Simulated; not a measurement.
Consider the redistribution: `C#C[SiH2][PH][AlH2]` + `O[SiH]1C[SiH2]1` → `C#C[SiH2]O` + `[AlH2][PH][SiH]1C[SiH2]1`.

Computed with an electronic-structure code on PBE0-D4/def2-TZVP structures; ΔE is electronic, products minus reactants. CCSD(T)/CBS adds triple-zeta CCSD(T) − MP2 to the extrapolated MP2 energy (def2 sets, frozen cores). Functionals use def2-TZVPP. One conformer a species, not always the lowest. Close contacts that the SMILES don't draw, and that count in the energies: H···Si 1.63 Å in `O[SiH]1C[SiH2]1`.

| level | ΔE (kJ/mol) |
| --- | --- |
| CAM-B3LYP-D4 | -57.0 |
| r2SCANh | -66.2 |
| HF/def2-QZVPP | -59.7 |
| SCS-MP2/def2-QZVPP | -63.5 |

**Question.** What does CCSD(T)/CBS give? (Estimate.)

**Answer.** The calculation gave: -60.2 kJ/mol. The listed levels differ from it by 3.2, -6.0, 0.5, -3.3 kJ/mol.

Largest T1 diagnostic among the species: 0.015.

Leaving LDA and LC-ωPBE aside and taking each functional with its dispersion term where it has one, the values, not all of them listed here, spread over 22.5 kJ/mol, from r2SCAN-D4 to ωB97M-V. LDA lies +8.7 kJ/mol from PBE without D4.

CCSD(T)/CBS has its own doubt, a few kJ/mol and more with outer-core shells, so smaller differences from it don't rank the levels.

Wall times of runs on species here (8 to 13 atoms): LC-wPBE/def2-TZVPP single point (4 runs), 2.5 to 3.9 s each; PBE0-D4/def2-TZVP vibrational analysis (4 runs), 1.7 to 4.7 min each. They ran on 2 to 4 threads of Arm Neoverse V1 or Arm Neoverse V2. The hosts were shared, so the times are rough. The program was a development build.
